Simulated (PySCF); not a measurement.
Predicted microwave data (PBE0/pcSseg-1 in PySCF (dipole) on a GFN2-xTB geometry, gas phase) for one isomer of C7H13FOSi:

* Rotational constants: A = 1452, B = 834.9, C = 607.3 MHz
* Dipole components: |μa| = 2.47 D, |μb| = 1.64 D, |μc| = 0.07 D
* Inertial defect: -121.18 u·Å²
* κ: -0.46

Task: Which candidate fits, each taken in the one conformer that was computed?
A. `[CH3:1]/[C:2]([C:3](=[O:4])[F:5])=[C:6](\[SiH3:7])[CH:8]([CH3:9])[CH3:10]` with C1–C2–C3–O4 165°, C2–C6–C8–C9 -112°
B. `[CH2:1]=[CH:2][C:3](=[O:4])[Si@@H:5]([F:6])[C:7]([CH3:8])([CH3:9])[CH3:10]` with C1–C2–C3–O4 -172°, C2–C3–Si5–F6 47°
C. `[OH:1][SiH2:2]/[C:3](=[CH:4]\[CH:5]1[CH2:6][CH2:7]1)[CH2:8][CH2:9][F:10]` with H–O1–Si2–C3 -55°, O1–Si2–C3–C4 -81°, C3–C4–C5–C6 151°, Si2–C3–C8–C9 -85°, C3–C8–C9–F10 63°
D. `[CH2:1]=[CH:2][C@@:3]1([C@@H:4]([F:5])[O:6][CH3:7])[CH2:8][CH2:9][SiH2:10]1` with C1–C2–C3–C4 -171°, C2–C3–C4–F5 70°, C3–C4–O6–C7 172°, C2–C3–C8–C9 130°, C3–C8–C9–Si10 -8°, C8–C9–Si10–C3 7°, C2–C3–Si10–C9 -127°
E. `[F:1]/[CH:2]=[CH:3]\[O:4][SiH2:5][CH2:6][CH:7]1[CH2:8][CH2:9][CH2:10]1` with C2–C3–O4–Si5 -1°, C3–O4–Si5–C6 -179°, O4–Si5–C6–C7 -58°, Si5–C6–C7–C8 -174°, C6–C7–C8–C9 131°, C7–C8–C9–C10 -11°, C8–C9–C10–C7 11°, C6–C7–C10–C9 -131°
F. `[CH3:1][CH:2]([CH3:3])[C@@H:4]1[CH2:5][C@:6]1([SiH3:7])[C:8](=[O:9])[F:10]` with C1–C2–C4–C5 147°, C5–C6–C8–O9 164°

Result: A. It is C/C(C(=O)F)=C(\[SiH3])C(C)C, an asymmetric top, point group C1. The candidates at the same level (rigid rotor, commonest isotopes):

```tsv
SMILES	A (MHz)	B (MHz)	C (MHz)	μa (D)	μb (D)	μc (D)	Δ (u·Å²)	point group	rotor
O[SiH2]/C(=C\C1CC1)CCF	1559	668.9	555.8	0.89	2.95	0.21	-170.36	C1	asymmetric top
F/C=C\O[SiH2]CC1CCC1	2984	455.8	449.7	0.13	0.90	0.46	-154.10	C1	near-prolate asymmetric top
C/C(C(=O)F)=C(\[SiH3])C(C)C	1452	834.9	607.3	2.47	1.64	0.07	-121.18	C1	asymmetric top
C=C[C@@]1([C@@H](F)OC)CC[SiH2]1	1523	985.5	760.3	1.03	0.98	1.17	-179.96	C1	asymmetric top
C=CC(=O)[Si@@H](F)C(C)(C)C	1833	789.2	648.1	0.62	1.07	1.00	-136.36	C1	asymmetric top
CC(C)[C@@H]1C[C@]1([SiH3])C(=O)F	1481	846.7	723.0	1.97	2.54	0.99	-239.08	C1	asymmetric top
```

`CC(C)[C@@H]1C[C@]1([SiH3])C(=O)F` has C 19 % too high; `C=C[C@@]1([C@@H](F)OC)CC[SiH2]1` has C 25 % too high; `F/C=C\O[SiH2]CC1CCC1` has A 105 % too high; `O[SiH2]/C(=C\C1CC1)CCF` has B 20 % too low; `C=CC(=O)[Si@@H](F)C(C)(C)C` has A 26 % too high. No structure here is proved a minimum.

Run times: 6 timed runs behind this (PBE0/pcSseg-1 NMR shielding; inputs of 23 atoms) took 46 to 94 s of wall time each (median 58 s), on one thread of various Arm Neoverse processors. The hosts were shared with other jobs.
